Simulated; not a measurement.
Reaction (ligand exchange at the Si–S bond): `C[SiH](C)S[SiH2]Cl` + `O[SiH3]` → `C[SiH](C)O[SiH3]` + `S[SiH2]Cl`

Computed with an electronic-structure code on PBE0-D4/def2-TZVP structures; ΔE is electronic, products minus reactants. CBS: MP2 limit from def2 TZ/QZ plus the TZ coupled-cluster correction, frozen cores. Each species was taken in one conformer, which may not be the lowest.

`C[SiH](C)S[SiH2]Cl`:

Cartesian coordinates in Å:
```
C -0.590 1.143 1.667
Si 0.684 0.820 0.349
C 1.365 -0.913 0.451
S -0.152 1.254 -1.604
Si -1.001 -0.596 -2.142
Cl -2.387 -1.280 -0.773
H -0.976 2.162 1.591
H -1.429 0.451 1.570
H -0.148 1.016 2.660
H 1.790 1.809 0.451
H 2.076 -1.113 -0.354
H 1.888 -1.033 1.405
H 0.572 -1.663 0.410
H -1.701 -0.387 -3.428
H 0.009 -1.672 -2.253
```

`O[SiH3]`:

Cartesian coordinates in Å:
```
O -0.866 -0.903 0.279
Si 0.223 0.219 -0.242
H -1.009 -0.983 1.222
H -0.169 1.596 0.166
H 0.236 0.117 -1.719
H 1.586 -0.046 0.295
```

`C[SiH](C)O[SiH3]`:

Z-matrix (Å, degrees):
```
C
Si 1 1.859
H 1 1.093 2 110.8
H 1 1.092 2 110.9 3 -119.9
H 1 1.093 2 110.8 3 120.0
C 2 1.863 1 111.8 3 -60.7
O 2 1.646 1 107.9 3 178.6
H 2 1.493 1 109.9 3 60.8
H 6 1.093 2 111.0 1 -58.6
H 6 1.093 2 111.2 1 -178.9
H 6 1.093 2 110.7 1 61.3
Si 7 1.630 2 145.2 1 -166.7
H 12 1.484 7 108.5 2 177.2
H 12 1.488 7 110.6 2 -63.1
H 12 1.488 7 110.6 2 57.2
```

`S[SiH2]Cl`:

Z-matrix (Å, degrees):
```
Si
Cl 1 2.054
S 1 2.120 2 112.9
H 1 1.478 2 108.5 3 -116.6
H 1 1.479 2 106.5 3 122.3
H 3 1.344 1 94.3 2 70.4
```

```
             species  CCSD(T)/CBS(def2) energy (Eh)
`C[SiH](C)S[SiH2]Cl`                    -1517.37305
           `O[SiH3]`                     -366.69042
  `C[SiH](C)O[SiH3]`                     -735.56952
         `S[SiH2]Cl`                    -1148.50980
```

Q: Work out ΔE.

A: ΔE = (-735.56952) + (-1148.50980) − (-1517.37305) − (-366.69042) = -0.01585 Eh = -0.43 eV.

Largest T1 diagnostic among the species: 0.011.

In def2-TZVPP, CCSD(T) changes the Hartree–Fock value by +0.29 eV (the triples alone add +0.06 eV) and MP2 changes it by +0.37 eV. The D4 term adds +0.14 eV with B3LYP and +0.08 eV with PBE0; it sums over pairs of atoms, weighted by their polarisabilities, and B3LYP, whose exchange is more repulsive, gets the larger term.

B3LYP here is the variant with VWN-RPA as its local correlation; programs differ in this.

Wall times of runs on species here (6 to 15 atoms): PBE0-D4/def2-TZVPP single point (4 runs), 1 to 12 s each on 2 threads, plus one NVIDIA H100 GPU for 2 of the runs; CCSD(T)/def2-TZVPP single point (4 runs), 5.5 to 21 s each on 2 threads, plus one NVIDIA H100 GPU for 2 of the runs; PBE0-D4/def2-TZVP relaxation (4 runs), 6 to 54 s each on 2 threads, plus one NVIDIA H100 GPU for 2 of the runs; PBE0-D4/def2-TZVP vibrational analysis (2 runs), 22 to 44 s each on 2 threads. The processor was AMD EPYC 7R13 (where recorded). Some hosts and some GPUs were shared, so the times are rough. The program was a development build.
